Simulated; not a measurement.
Exchange energies: the exact (Fock) value of the Kohn-Sham orbitals and density-functional approximations, in hartree. Species: Be2+ [He]; Rb [Kr] 5s1; Cn [Rn] 5f14 6d10 7s2. Calculated with a radial shooting solver on a logarithmic mesh with Libxc functionals: non-relativistic Kohn-Sham, LDA (Slater exchange, Perdew-Wang correlation), spin-polarised, spherical densities, point nucleus. Every spin shell is full or empty, so the densities are truly spherical. Functionals are evaluated on that one density, not self-consistently.

\begin{tabular}{lrrr}
functional & Be2+ & Rb & Cn \\ \hline
exact & -2.24605 & -97.7368 & -595.151 \\
LDA & -1.9314 & -92.404 & -575.65 \\
PBEsol & -2.1121 & -95.304 & -585.71 \\
revPBE & -2.2430 & -97.517 & -593.45 \\
AM05 & -2.0038 & -92.821 & -576.48 \\
B86b & -2.2317 & -97.806 & -594.84 \\
r2SCAN & -2.2517 & -97.716 & -593.52 \\
Tao-Mo & -2.2536 & -97.080 & -590.15 \\
MVS & -2.2522 & -97.780 & -595.16 \\
\end{tabular}

Timing: 3 timed runs behind this took 0.15 to 0.87 s of wall time each, on one thread (processor not recorded).
